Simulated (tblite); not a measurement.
C4H3F5N (doublet state).
Cartesian coordinates in Å at the GFN2-xTB level; atoms count from 1:
```
atom  x, y, z in Å
N1    -1.5282   -2.1290   -0.3069
C2    -0.8361   -1.3001    0.2495
C3    -0.2044   -0.0631   -0.3982
C4    -0.6200    1.2139    0.3447
F5    -0.4464    1.0819    1.6752
F6    -1.9307    1.4507    0.1470
C7     1.3162   -0.2176   -0.3980
F8     1.8160   -0.4169    0.8228
F9     1.7052   -1.2410   -1.1578
F10    1.9118    0.8812   -0.8879
H11   -0.5919   -1.3722    1.3209
H12   -0.5395    0.0128   -1.4383
H13   -0.0563    2.1000    0.0094
```

Computed with GFN2-xTB (tblite): harmonic, unscaled wavenumbers at the GFN2-xTB geometry, gas phase. Against measured fundamentals such values can be off by several per cent, at times by over 20. One conformer, not necessarily the lowest. Open shells enter through the occupations alone, without spin polarisation, and single modes of such species can be off by tens of per cent.

Harmonic wavenumbers (cm⁻¹): 43.2, 55.6, 60.9, 138.8, 181.0, 225.0, 290.1, 319.6, 340.4, 391.7, 466.8, 496.2, 516.9, 615.6, 665.6, 795.2, 858.3, 913.5, 993.8, 1034.9, 1052.3, 1104.6, 1110.8, 1141.9, 1165.1, 1209.1, 1238.4, 1265.3, 1279.7, 1834.8, 2787.6, 2890.9, 2966.5.

A = 1699, B = 1131, C = 879.6 MHz; mass 160.019 u (most abundant isotopes); point group C1, symmetry number 1; spin multiplicity 2.

Zero-point energy?

½Σν̃ = 15225 cm⁻¹ = 43.53 kcal/mol.

Entropy at 500 K, 1 bar (ideal gas, RRHO, classical rotation)?

Translation 43.71, rotation 31.17, vibration 47.90, spin (R ln 2) 1.38: S = 124.2 cal/(mol K).

And Cp and H(500 K) − H(0)?

Cp = 48.74 cal/(mol K), of which vibrations give 40.79 (their classical limit is 33 R = 65.6); H(500 K) − H(0) = 15.54 kcal/mol without the zero-point energy, 11.56 from vibrations.

What must be added to the electronic energy to get the Gibbs energy at 500 K and 1 bar?

ZPE + [H(500 K) − H(0)] − T·S = 43.53 + 15.54 − 62.08 = -3.01 kcal/mol.

How do the functions run with temperature in this model?

```json
{"T (K)": "150", "S (cal/(mol K))": "82.1", "Cp (cal/(mol K))": "23.7", "H − H(0) (kcal/mol)": "2.43", "G − H(0) (kcal/mol)": "-9.89", "ln q(vib)": "3.61"}
{"T (K)": "250", "S (cal/(mol K))": "96.3", "Cp (cal/(mol K))": "32.2", "H − H(0) (kcal/mol)": "5.23", "G − H(0) (kcal/mol)": "-18.83", "ln q(vib)": "6.30"}
{"T (K)": "298.15", "S (cal/(mol K))": "102.3", "Cp (cal/(mol K))": "36.1", "H − H(0) (kcal/mol)": "6.88", "G − H(0) (kcal/mol)": "-23.61", "ln q(vib)": "7.54"}
{"T (K)": "400", "S (cal/(mol K))": "113.9", "Cp (cal/(mol K))": "43.2", "H − H(0) (kcal/mol)": "10.93", "G − H(0) (kcal/mol)": "-34.63", "ln q(vib)": "10.08"}
{"T (K)": "600", "S (cal/(mol K))": "133.4", "Cp (cal/(mol K))": "53.0", "H − H(0) (kcal/mol)": "20.63", "G − H(0) (kcal/mol)": "-59.43", "ln q(vib)": "14.74"}
{"T (K)": "900", "S (cal/(mol K))": "156.6", "Cp (cal/(mol K))": "61.0", "H − H(0) (kcal/mol)": "37.86", "G − H(0) (kcal/mol)": "-103.09", "ln q(vib)": "20.91"}
```

q(vib) and H(0) count from the zero-point level.

Blend soft modes into free rotors: weight 1/[1 + (100 cm⁻¹/ν̃)⁴] for the oscillator and the rest for a rotor with moment μB/(μ + B), μ = h/(8π²ν), B = 10⁻⁴⁴ kg m². What vibrational entropy results?

42.88 cal/(mol K) in place of 47.90, which changes −T·S at 500 K by +2.51 kcal/mol.

Hindered rotation and anharmonicity are outside this model. Other conformers, if any are populated, would add a mixing term that is left out. The structure is chiral; the term R ln 2 for an equal mix with its mirror image is left out.

The GFN2-xTB harmonic vibrations run behind this (13 atoms in its input) took 0.33 s of wall time on one thread of Arm Neoverse V2. The host was shared, so the time is rough.
